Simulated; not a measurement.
Calculated with an electronic-structure code (gas phase, PBE0-D4/def2-TZVP geometries, no zero-point term in ΔE). CBS: MP2 limit from def2 TZ/QZ plus the TZ coupled-cluster correction, frozen cores. Functionals use def2-TZVPP. B3LYP here is the variant with VWN-RPA as its local correlation; programs differ in this. For Ga outer-core shells are correlated without core-valence functions, which leaves a few kJ/mol of doubt a bond. Scalar relativity is left out up to krypton. Each species was taken in one conformer, which may not be the lowest.

`[CH3][Ga]([SH])[CH2]F` + `S[SiH]1CC1` → `CS[SiH]1CC1` + `F[CH2][GaH][SH]`  (substitution at a C–Ga bond)

| level | ΔE (kcal/mol) | difference from CCSD(T)/CBS |
| --- | --- | --- |
| PBE-D4 | 10.1 | -1.9 |
| r2SCAN-D4 | 10.8 | -1.2 |
| PBE0-D4 | 10.6 | -1.4 |
| ωB97X-V | 10.6 | -1.4 |
| B2PLYP | 11.5 | -0.5 |
| r2SCAN | 10.8 | -1.2 |
| B3LYP | 11.1 | -0.9 |
| MP2/def2-TZVPP | 12.6 | 0.6 |
| SCS-MP2/def2-QZVPP | 11.8 | -0.2 |
| CCSD/CBS(def2) | 12.3 | 0.3 |
| CCSD(T)/CBS | 12.0 | 0 |

Largest T1 diagnostic among the species: 0.013.

In def2-TZVPP, CCSD(T) changes the Hartree–Fock value by +1.2 kcal/mol (the triples alone add −0.3 kcal/mol) and MP2 changes it by +1.5 kcal/mol.

CCSD(T)/CBS has its own doubt, a few kJ/mol and more with outer-core shells, so smaller differences from it don't rank the levels.

Wall times of runs on species here (8 to 13 atoms): PBE-D4/def2-TZVPP single point (4 runs), 0.8 to 3.4 s each; PBE0-D4/def2-TZVP vibrational analysis (2 runs), 2.9 to 3.4 min each. They ran on 2 to 4 threads of various AMD EPYC, Arm Neoverse and Intel Xeon processors. The hosts were shared with other jobs. The program was a development build.
